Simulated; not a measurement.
Species: neutral praseodymium. Configuration: [Xe] 4f3 6s2 (the NIST ground configuration). Method: scalar-relativistic Kohn-Sham, PBE, spin-unpolarised, spherical densities, finite nucleus; Fermi nuclear charge, rms radius 4.8919 fm; computed with a radial shooting solver on a logarithmic mesh with Libxc functionals.

Normalised radial functions P(r) = r R(r), r in bohr:

```
   r/bohr * 4s, o 6s, + 4f (the largest magnitude, 1.5, reaches the edge; | marks zero, & curves that meet)
 0.001349                             & *
 0.001571                             & *
 0.001843                             &  *
 0.002146                             &  *
 0.002498                             &  *
 0.002932                             &   *
 0.003413                             &   *
 0.003973                             +o  *
 0.004662                             +o   *
 0.005428                             +o   *
  0.00637                             +o    *
 0.007415                             +o    *
 0.008633                             +o    *
  0.01013                             +o    *
  0.01179                             +o    *
  0.01373                             +o    *
  0.01611                             +o    *
  0.01876                             +o   *
  0.02184                             &   *
  0.02562                             & *
  0.02983                             &
  0.03473                           * &
  0.04075                        *   o+
  0.04744                      *     o+
  0.05523                    *       o+
  0.06481                   *        o+
  0.07546                   *        o+
  0.08784                     *      o|+
   0.1031                        *   o|+
     0.12                             o&
   0.1408                             |o+    *
   0.1639                             |o +        *
   0.1909                             | o +          *
    0.224                             | o  +         *
   0.2607                             |o     +   *
   0.3035                             o  *     +
   0.3562                      *     o|          +
   0.4147            *              o |            +
   0.4828     *                    o  |              +
   0.5665  *                        o |               +
   0.6595   *                        o|                +
   0.7678        *                    |o              +
    0.901              *              |  o            +
    1.049                    *        |   o         +
    1.221                        *    |   o        +
    1.433                           * |  o       +
    1.668                            *|o       +
    1.942                            o*       +
    2.279                         o   *     +
    2.653                      o      *    +
    3.114                    o        *  +
    3.625                   o         *  +
     4.22                    o        * +
    4.952                     o       *+
    5.765                      o      *+
    6.711                        o    *+
    7.876                          o  &
    9.169                           o &
    10.67                            o&
    12.53                             &
    14.58                             &
```

4s: eigenvalue -288.46 eV, 3 radial nodes at r = 0.0297, 0.118, 0.321 bohr, <r> = 0.622 bohr, 90 % of the charge inside 0.894 bohr. 6s: eigenvalue -3.462 eV, 5 radial nodes at r = 0.0296, 0.117, 0.307, 0.718, 1.81 bohr, <r> = 4.50 bohr, 90 % of the charge inside 6.62 bohr. 4f: eigenvalue -1.253 eV, 0 radial nodes, <r> = 1.21 bohr, 90 % of the charge inside 2.17 bohr.

Time and hardware: the run behind this needed 0.25 s of wall time on one thread (processor not recorded).
